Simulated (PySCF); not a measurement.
# TDDFT excited states: CAgFO

Compound: Ag(CO)F, CAgFO (singlet state).
Structure used (PBE0-D3(BJ)/def2-SVP), in Å, numbered top down from 1:
```xyz
4
CAgFO angstrom
Ag    -0.010    0.011   -0.776
C      0.004    0.000    1.177
O      0.021   -0.020    2.305
F     -0.015    0.009   -2.706
```

Method used: PySCF, TDDFT CAM-B3LYP/def2-SVPD, vertical, gas phase, core orbitals frozen in the response, def2 core potentials past Kr. Spin–orbit coupling is left out.

Problem. List the vertical singlet excitations with oscillator strengths and describe the spectrum.

Solution. 

```json
{"state": "S1", "E (eV)": "4.88", "E (kJ/mol)": "471", "λ (nm)": "254.2", "f": "0.036", "|μ| (D)": "1.39", "symmetry": "Π", "main configurations (H = HOMO, L = LUMO)": "H→L/L+1 (≥95%)"}
{"state": "S2", "E (eV)": "4.88", "E (kJ/mol)": "471", "λ (nm)": "254.2", "f": "0.036", "|μ| (D)": "1.39", "symmetry": "Π", "main configurations (H = HOMO, L = LUMO)": "H→L/L+1 (≥95%)"}
{"state": "S3", "E (eV)": "5.37", "E (kJ/mol)": "518", "λ (nm)": "231.0", "f": "0.0000", "|μ| (D)": "0.01", "symmetry": "–", "main configurations (H = HOMO, L = LUMO)": "H-2/H-1→L/L+1 (≥88%)"}
{"state": "S4", "E (eV)": "5.44", "E (kJ/mol)": "525", "λ (nm)": "228.0", "f": "0.0000", "|μ| (D)": "0.01", "symmetry": "–", "main configurations (H = HOMO, L = LUMO)": "H-2/H-1→L/L+1 (≥83%)"}
{"state": "S5", "E (eV)": "5.44", "E (kJ/mol)": "525", "λ (nm)": "228.0", "f": "0.0000", "|μ| (D)": "0.01", "symmetry": "–", "main configurations (H = HOMO, L = LUMO)": "H-2/H-1→L/L+1 (≥83%)"}
{"state": "S6", "E (eV)": "6.18", "E (kJ/mol)": "596", "λ (nm)": "200.6", "f": "0.161", "|μ| (D)": "2.62", "symmetry": "Σ+", "main configurations (H = HOMO, L = LUMO)": "H-2/H-1→L/L+1 (≥80%), H→L+2 (14%)"}
{"state": "S7", "E (eV)": "6.57", "E (kJ/mol)": "634", "λ (nm)": "188.8", "f": "0.0000", "|μ| (D)": "0.00", "symmetry": "–", "main configurations (H = HOMO, L = LUMO)": "H-4→L/L+1 (50%), H-3→L/L+1 (50%)"}
{"state": "S8", "E (eV)": "6.57", "E (kJ/mol)": "634", "λ (nm)": "188.8", "f": "0.0000", "|μ| (D)": "0.00", "symmetry": "–", "main configurations (H = HOMO, L = LUMO)": "H-3→L/L+1 (50%), H-4→L/L+1 (50%)"}
{"state": "S9", "E (eV)": "6.73", "E (kJ/mol)": "649", "λ (nm)": "184.3", "f": "0.0079", "|μ| (D)": "0.56", "symmetry": "Π", "main configurations (H = HOMO, L = LUMO)": "H-3→L/L+1 (≥43%), H-4→L/L+1 (≥42%)"}
{"state": "S10", "E (eV)": "6.73", "E (kJ/mol)": "649", "λ (nm)": "184.3", "f": "0.0079", "|μ| (D)": "0.56", "symmetry": "Π", "main configurations (H = HOMO, L = LUMO)": "H-4→L/L+1 (≥43%), H-3→L/L+1 (≥42%)"}
```

Triplets (Tamm–Dancoff): T1 4.50 eV, H→L/L+1 (89%), H-5→L/L+1 (9%); T2 4.50 eV, H→L/L+1 (89%), H-5→L/L+1 (9%); T3 5.14 eV, H-2/H-1→L/L+1 (≥83%).

The lowest singlet level (S1/S2) comes at 254 nm (471 kJ/mol) in the ultraviolet; it is of moderate strength. The strongest level in the table is S6 at 6.18 eV (201 nm, f = 0.161). S1/S2, S4/S5, S7/S8 and S9/S10 lie within about 0.01 eV of each other in each set; the point group C∞v has degenerate representations, and within a degenerate level the listed configurations can mix freely. For S1 the Löwdin share of silver is 51% in HOMO and 24% in LUMO; for S6 the Löwdin share of silver is 16% in HOMO-2 and 25% in LUMO+1. Weighted by f, the mean energy of these states is 5.84 eV. Of the 10 states listed, 3 reach f = 0.01 and 5 stay under 0.0005. The vertical ionisation energy (ΔSCF) is 10.96 eV, 4.23 eV above S10. Symmetry labels in C∞v follow from the direction of the transition dipole and are given only for states with f of 0.002 or more. Orbitals of the list HOMO-3 to LUMO+2 that lie within 0.01 eV of each other are written together with a slash and their weights summed (≥ marks a lower bound); for degenerate orbitals outside that list single weights are arbitrary. Singlets were solved by full linear response, triplets in the Tamm–Dancoff approximation.

Cost: the TDDFT CAM-B3LYP/def2-SVPD run behind this (4 atoms in its input) took 26 s on one thread (processor not recorded).
